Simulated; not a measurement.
Total energies of C2H2OSe (`OC1=C[Se]1`).

```xyz
6

O    -1.133    0.705   -0.719
C    -0.145    0.087   -0.111
C     0.433   -0.164    0.998
Se    1.360   -1.056   -0.563
H    -1.085    0.532   -1.665
H     0.569   -0.105    2.060
```

Total charge 0; spin multiplicity 1. Correlated methods include outer-core shells of Se, which these sets cover unevenly. Scalar relativity is left out up to krypton. All single points use the PBE0-D4/def2-TZVP geometry. It is one conformer, not always the lowest. Basis def2-TZVPP.

RPA on PBE orbitals: Hartree–Fock energy of these orbitals -2551.51040 Eh, correlation -1.24048 Eh (frozen core).

| functional | energy without D4 (Eh) | D4 term (kJ/mol) |
| --- | --- | --- |
| LDA (SPW92) | -2549.50153 | – |
| PBE | -2553.62775 | -12.1 |
| revPBE | -2553.92133 | -38.0 |
| BLYP | -2554.15967 | -27.3 |
| r2SCAN | -2554.06303 | -2.7 |
| B97M-V | -2553.69602 | – |
| PBE0 | -2553.70082 | -10.1 |
| B3LYP | -2554.19171 | -19.8 |
| r2SCANh | -2554.04943 | -2.9 |
| r2SCAN0 | -2554.03024 | -3.2 |
| HSE06 (plane-wave form) | -2553.69661 | -9.4 |
| BHLYP | -2554.05041 | -15.3 |
| CAM-B3LYP | -2554.20934 | -10.2 |
| LC-ωPBE | -2553.71877 | – |
| ωB97X-V | -2553.88189 | – |
| ωB97M-V | -2553.97245 | – |
| B2PLYP | -2553.66300 | – |
| PBE-QIDH | -2553.35495 | – |

B3LYP takes the VWN-RPA correlation (the form of Gaussian; ORCA's B3LYP/G). HSE06 is the plane-wave form, built on full-range PBE exchange. The double hybrids freeze the cores in their second-order part.

LC-ωPBE has ω = 0.4 bohr⁻¹.

Wall-clock times of runs on this molecule (6 atoms): LC-wPBE/def2-TZVPP single point, 2.1 s; PBE0-D4/def2-TZVPP single point, 2.3 s; wB97X-V/def2-TZVPP single point, 6.5 s; wB97M-V/def2-TZVPP single point, 9 s; PBE0-D4/def2-TZVP relaxation, 22 s; PBE0-D4/def2-TZVP vibrational analysis, 73 s. They ran on 2 threads of Arm Neoverse V2. The hosts were shared, and the program was a development build.
